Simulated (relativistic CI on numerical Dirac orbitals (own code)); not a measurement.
## Cf XLIX: computed level list

These numbers are calculated, not measured: Dirac-Coulomb-Breit CI, separate exchange-only KLI orbitals for each configuration, model QED (radiative potential, 1s self-energy scaled to tabulated hydrogen-like ionisation energies), unscaled Slater integrals (own radial code, finite nucleus).

CI space (outside the closed core [Ar] 3d10): 4s2 4p6 4d10 4f4, 4s2 4p6 4d9 4f5, 4s2 4p6 4d10 4f3 5s, 4s2 4p5 4d10 4f5, 4s2 4p6 4d10 4f3 5p, 4s2 4p6 4d10 4f2 5s2, 4s 4p6 4d10 4f5, 4s2 4p6 4d10 4f2 5s 5p, 4s2 4p6 4d9 4f4 5s, 4s2 4p6 4d10 4f3 5d, 4s2 4p6 4d10 4f2 5p2, 4s2 4p6 4d9 4f3 5s2, 4s2 4p6 4d10 4f2 5s 5d, 4s2 4p6 4d10 4f3 5f, 4s2 4p6 4d10 4f2 5p 5d, 4p6 4d10 4f6, 4s2 4p6 4d10 4f3 5g, 4s2 4p6 4d10 4f3 6s, 4s2 4p5 4d10 4f3 5s2, 4s2 4p6 4d10 4f3 6d. Levels of other configurations are missing.

The lowest level is 4s2 4p6 4d10 4f4 5I_4, with 42 % of that term; Hund's rules for 4s2 4p6 4d10 4f4 give 5I with J = 4, in agreement.

```
No.     Configuration  Term   J  E (cm⁻¹)   %   jj configuration (%)
  1  4s2 4p6 4d10 4f4    5I   4         0  42           4f5/2^4 (93)
  2  4s2 4p6 4d10 4f4    3F   2     52719  37           4f5/2^4 (98)
  3  4s2 4p6 4d10 4f4    5I   5    132398  71     4f5/2^3 4f7/2 (95)
  4  4s2 4p6 4d10 4f4    3P   0    161144  58           4f5/2^4 (96)
  5  4s2 4p6 4d10 4f4    5I   4    164074  33     4f5/2^3 4f7/2 (92)
  6  4s2 4p6 4d10 4f4    5F   1    175158  61     4f5/2^3 4f7/2 (98)
  7  4s2 4p6 4d10 4f4    3K   6    175693  41     4f5/2^3 4f7/2 (89)
  8  4s2 4p6 4d10 4f4    3L   7    185161  36     4f5/2^3 4f7/2 (94)
  9  4s2 4p6 4d10 4f4    3G   3    189315  44     4f5/2^3 4f7/2 (98)
 10  4s2 4p6 4d10 4f4    3M   8    191299  32     4f5/2^3 4f7/2 (97)
 11  4s2 4p6 4d10 4f4    5G   2    193072  41     4f5/2^3 4f7/2 (98)
 12  4s2 4p6 4d10 4f4    5G   3    199822  39     4f5/2^3 4f7/2 (98)
 13  4s2 4p6 4d10 4f4    3P   2    209594  30     4f5/2^3 4f7/2 (94)
 14  4s2 4p6 4d10 4f4    3G   5    229255  25     4f5/2^3 4f7/2 (93)
 15  4s2 4p6 4d10 4f4    3F   4    260020  26     4f5/2^3 4f7/2 (89)
 16  4s2 4p6 4d10 4f4    5D   1    283845  63     4f5/2^3 4f7/2 (97)
 17  4s2 4p6 4d10 4f4    5I   6    294369  55   4f5/2^2 4f7/2^2 (88)
 18  4s2 4p6 4d10 4f4    5G   4    298421  25     4f5/2^3 4f7/2 (77)
 19  4s2 4p6 4d10 4f4    3H   6    308483  31     4f5/2^3 4f7/2 (85)
 20  4s2 4p6 4d10 4f4    5I   7    317732  51   4f5/2^2 4f7/2^2 (90)
 21  4s2 4p6 4d10 4f4    3G   5    322345  26     4f5/2^3 4f7/2 (67)
 22  4s2 4p6 4d10 4f4    5D   2    326466  38     4f5/2^3 4f7/2 (65)
 23  4s2 4p6 4d10 4f4    5D   3    328121  27     4f5/2^3 4f7/2 (73)
 24  4s2 4p6 4d10 4f4    3M   8    329703  39   4f5/2^2 4f7/2^2 (93)
 25  4s2 4p6 4d10 4f4    3H   4    338129  28   4f5/2^2 4f7/2^2 (95)
 26  4s2 4p6 4d10 4f4    3I   5    343178  18   4f5/2^2 4f7/2^2 (89)
 27  4s2 4p6 4d10 4f4    5F   2    346371  54   4f5/2^2 4f7/2^2 (96)
 28  4s2 4p6 4d10 4f4    3G   3    349261  45   4f5/2^2 4f7/2^2 (97)
 29  4s2 4p6 4d10 4f4    3P   1    358352  62   4f5/2^2 4f7/2^2 (97)
 30  4s2 4p6 4d10 4f4    3M   9    363634  72  4f5/2^2 4f7/2^2 (100)
 31  4s2 4p6 4d10 4f4    5S   2    364429  34   4f5/2^2 4f7/2^2 (83)
 32  4s2 4p6 4d10 4f4    3L   8    366769  62   4f5/2^2 4f7/2^2 (97)
 33  4s2 4p6 4d10 4f4    3F   4    372395  45   4f5/2^2 4f7/2^2 (95)
 34  4s2 4p6 4d10 4f4    3P   0    377054  91   4f5/2^2 4f7/2^2 (98)
 35  4s2 4p6 4d10 4f4    3H   5    378523  43   4f5/2^2 4f7/2^2 (90)
 36  4s2 4p6 4d10 4f4    3I   6    381292  53   4f5/2^2 4f7/2^2 (96)
 37  4s2 4p6 4d10 4f4    3F   2    382785  40   4f5/2^2 4f7/2^2 (96)
 38  4s2 4p6 4d10 4f4    3I   7    391857  41   4f5/2^2 4f7/2^2 (95)
 39  4s2 4p6 4d10 4f4    3D   3    394517  38   4f5/2^2 4f7/2^2 (85)
 40  4s2 4p6 4d10 4f4    3H   4    398355  23   4f5/2^2 4f7/2^2 (75)
 41  4s2 4p6 4d10 4f4    3H   6    399726  34   4f5/2^2 4f7/2^2 (87)
 42  4s2 4p6 4d10 4f4    1N  10    408749  51   4f5/2^2 4f7/2^2 (95)
 43  4s2 4p6 4d10 4f4    3H   4    420600  39   4f5/2^2 4f7/2^2 (98)
 44  4s2 4p6 4d10 4f4    3K   6    425637  39   4f5/2^2 4f7/2^2 (91)
 45  4s2 4p6 4d10 4f4    3H   5    430627  28   4f5/2^2 4f7/2^2 (83)
 46  4s2 4p6 4d10 4f4    3H   5    436817  33   4f5/2^2 4f7/2^2 (78)
 47  4s2 4p6 4d10 4f4    3G   4    441823  54   4f5/2^2 4f7/2^2 (92)
 48  4s2 4p6 4d10 4f4    3G   3    442893  43   4f5/2^2 4f7/2^2 (88)
 49  4s2 4p6 4d10 4f4    5D   2    444508  39   4f5/2^2 4f7/2^2 (88)
 50  4s2 4p6 4d10 4f4    5D   3    449499  33   4f5/2^2 4f7/2^2 (84)
 51  4s2 4p6 4d10 4f4    1L   8    453904  50   4f5/2^2 4f7/2^2 (97)
 52  4s2 4p6 4d10 4f4    5D   0    460928  55   4f5/2^2 4f7/2^2 (92)
 53  4s2 4p6 4d10 4f4    3K   7    462068  60   4f5/2^2 4f7/2^2 (77)
 54  4s2 4p6 4d10 4f4    3K   7    473196  50     4f5/2 4f7/2^3 (72)
 55  4s2 4p6 4d10 4f4    5I   8    485381  44     4f5/2 4f7/2^3 (88)
 56  4s2 4p6 4d10 4f4    3H   5    486410  45   4f5/2^2 4f7/2^2 (81)
 57  4s2 4p6 4d10 4f4    3F   3    487744  36   4f5/2^2 4f7/2^2 (84)
 58  4s2 4p6 4d10 4f4    1I   6    489176  41   4f5/2^2 4f7/2^2 (88)
 59  4s2 4p6 4d10 4f4    3G   4    495008  33   4f5/2^2 4f7/2^2 (84)
 60  4s2 4p6 4d10 4f4    3P   2    504280  40   4f5/2^2 4f7/2^2 (79)
 61  4s2 4p6 4d10 4f4    3P   1    510568  52   4f5/2^2 4f7/2^2 (76)
 62  4s2 4p6 4d10 4f4    3G   4    516752  47     4f5/2 4f7/2^3 (71)
 63  4s2 4p6 4d10 4f4    3L   9    523633  72    4f5/2 4f7/2^3 (100)
 64  4s2 4p6 4d10 4f4    3F   2    524403  40     4f5/2 4f7/2^3 (79)
 65  4s2 4p6 4d10 4f4    3H   6    529044  54     4f5/2 4f7/2^3 (80)
 66  4s2 4p6 4d10 4f4    3I   5    530382  27     4f5/2 4f7/2^3 (91)
 67  4s2 4p6 4d10 4f4    3D   1    530779  54     4f5/2 4f7/2^3 (87)
 68  4s2 4p6 4d10 4f4    3F   3    532971  41     4f5/2 4f7/2^3 (95)
 69  4s2 4p6 4d10 4f4    3H   4    545335  33   4f5/2^2 4f7/2^2 (50)
 70  4s2 4p6 4d10 4f4    3I   7    555316  49     4f5/2 4f7/2^3 (97)
```

Energies count from the lowest computed level. Filled j subshells are mostly left out of the jj labels.

The mean weight of the leading LS term, summed over parents, in these 70 levels is 43 %, and that of the leading jj configuration (from the same eigenvectors) 88 %, so jj coupling describes them better and the LS labels are nominal.

At this charge energies of transitions that change n are usually good to better than 1 %, and those within a shell (Δn = 0) to a few per cent.

LS names give the leading component of a level, which can be under half, so a name can repeat, a term be missing and a line seem to break the LS rules.

Run time: the calculation behind this took 12 s on one thread (processor not recorded).
